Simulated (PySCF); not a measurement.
Geometry:
```csv
atom,x (Å),y (Å),z (Å)
W1,-1.186,0.032,-0.892
N2,-1.224,-0.031,0.847
C3,-0.749,-0.077,2.182
H4,-0.252,0.869,2.456
H5,-1.584,-0.237,2.884
H6,-0.023,-0.896,2.323
N7,0.476,0.033,-1.399
C8,1.890,0.026,-1.314
H9,2.334,-0.118,-2.313
H10,2.262,0.983,-0.910
H11,2.250,-0.786,-0.659
Cl12,-2.045,2.080,-1.514
Cl13,-2.118,-1.931,-1.670
```

PySCF calculation with PBE0/pcSseg-1 (def2-TZVP on W) with gauge-including orbitals and geometry: PBE0-D3(BJ)/def2-SVP; scalar relativity only through the core potential, gas phase, one averaged value for each set of equivalent atoms, single conformer.

References, each an isolated molecule treated in the same way: 13C, 1H vs TMS; NH3 for 15N; HCl for 35Cl.

```tsv
atoms	nucleus	count	δ (ppm)
H4/H5/H6/H9/H10/H11	1H	6	3.94
N2/N7	15N	2	?
C3/C8	13C	2	?
Cl12/Cl13	35Cl	2	210
```

Question: Complete the table.

Answer: 
- C3/C8: 49.7 ppm, carbon bonded to N, 3 H
- N2/N7: 406.1 ppm, nitrogen bonded to C, W

W is described by an effective core potential, so it has no shielding of its own here; spin–orbit effects on the atoms bonded to it, which can be large, are absent, and the values of these neighbours are rough. Shifts are as computed, not scaled to solution data. Of 1211 compounds with measured shifts, 218 miss one by over three times the rms of a fit or turn the order of signals round; such compounds aren't used in these exercises. Experimental scales use liquid or dissolved standards, which lie at an offset from isolated NH3 (liquid NH3: subtract about 20 ppm). Unscaled 15N shifts of sp2 nitrogen come out 20 to 40 ppm too high even then.

The PBE0/pcSseg-1 W:def2-TZVP NMR shielding run behind this (13 atoms in its input) took 72 s (wall time) on one thread of Arm Neoverse N1, with a peak memory of 1.3 GiB. The host was shared with other jobs.
